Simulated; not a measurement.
`CO[CH2][ZnH]` + HCl → `Cl[CH2][ZnH]` + CH₃OH  (substitution at a C–O bond)

Isolated molecules relaxed with PBE0-D4/def2-TZVP; ΔE leaves out vibrations. CCSD(T)/CBS adds triple-zeta CCSD(T) − MP2 to the extrapolated MP2 energy (def2 sets, frozen cores). This one scheme is used for every species. Functionals use def2-TZVPP. B3LYP here is the variant with VWN-RPA as its local correlation; programs differ in this. HSE06 is defined as in plane-wave codes. Scalar relativity is left out up to krypton. Each species was taken in one conformer, which may not be the lowest.

```
             level  ΔE (kcal/mol)  difference from CCSD(T)/CBS
       LDA (SPW92)           -3.6                          2.9
            PBE-D4           -5.8                          0.7
         revPBE-D4           -5.6                          0.9
           BLYP-D4           -5.1                          1.4
         r2SCAN-D4           -5.9                          0.6
            B97M-V           -4.9                          1.6
           PBE0-D4           -6.2                          0.3
          B3LYP-D4           -5.4                          1.1
        r2SCANh-D4           -6.1                          0.4
        r2SCAN0-D4           -6.3                          0.2
          HSE06-D4           -6.3                          0.2
          BHLYP-D4           -5.9                          0.6
      CAM-B3LYP-D4           -4.6                          1.9
           ωB97X-V           -5.5                          1.0
           ωB97M-V           -5.8                          0.7
            B2PLYP           -5.9                          0.6
          PBE-QIDH           -6.4                          0.1
               PBE           -6.1                          0.4
              BLYP           -5.8                          0.7
            r2SCAN           -6.1                          0.4
              PBE0           -6.5                          0.0
           r2SCANh           -6.3                          0.2
           r2SCAN0           -6.5                          0.0
             HSE06           -6.5                          0.0
             BHLYP           -6.0                          0.5
         CAM-B3LYP           -4.9                          1.6
           LC-ωPBE           -5.9                          0.6
RPA@PBE/def2-TZVPP           -4.5                          2.0
       HF/def2-SVP           -3.6                          2.9
     CCSD/def2-SVP           -1.3                          5.2
  CCSD(T)/def2-SVP           -1.0                          5.5
     HF/def2-TZVPP           -6.8                         -0.3
    MP2/def2-TZVPP           -5.7                          0.8
SCS-MP2/def2-TZVPP           -5.6                          0.9
   CCSD/def2-TZVPP           -5.1                          1.4
CCSD(T)/def2-TZVPP           -5.0                          1.5
     HF/def2-QZVPP           -6.8                         -0.3
    MP2/def2-QZVPP           -6.6                         -0.1
     MP2/CBS(def2)           -7.2                         -0.7
    CCSD/CBS(def2)           -6.6                         -0.1
       CCSD(T)/CBS           -6.5                            0
```

Largest T1 diagnostic among the species: 0.014.

At CCSD(T), def2-SVP lies +5.6 kcal/mol from the extrapolated value and def2-TZVPP +1.5 kcal/mol. In def2-TZVPP, CCSD(T) changes the Hartree–Fock value by +1.8 kcal/mol (the triples alone add +0.1 kcal/mol) and MP2 by +1.1 kcal/mol.

Wall-clock times of runs on species here (2 to 10 atoms): CCSD(T)/def2-SVP single point (2 runs), 0.1 to 0.55 s each on 2 threads; PBE0-D4/def2-TZVPP single point (4 runs), 0.2 to 2.5 s each on 2 to 4 threads; LC-wPBE/def2-TZVPP single point (2 runs), 2 to 2.2 s each on 2 to 4 threads; r2SCAN-D4/def2-TZVPP single point (4 runs), 0.6 to 4.6 s each on 2 to 4 threads; B97M-V/def2-TZVPP single point (4 runs), 0.7 to 9 s each on 2 to 4 threads; CCSD(T)/def2-QZVPP single point (2 runs), 0.95 to 87 s each on 2 threads. The processor was Arm Neoverse V2 (where recorded). Some hosts were shared, so the times are rough. The program was a development build.
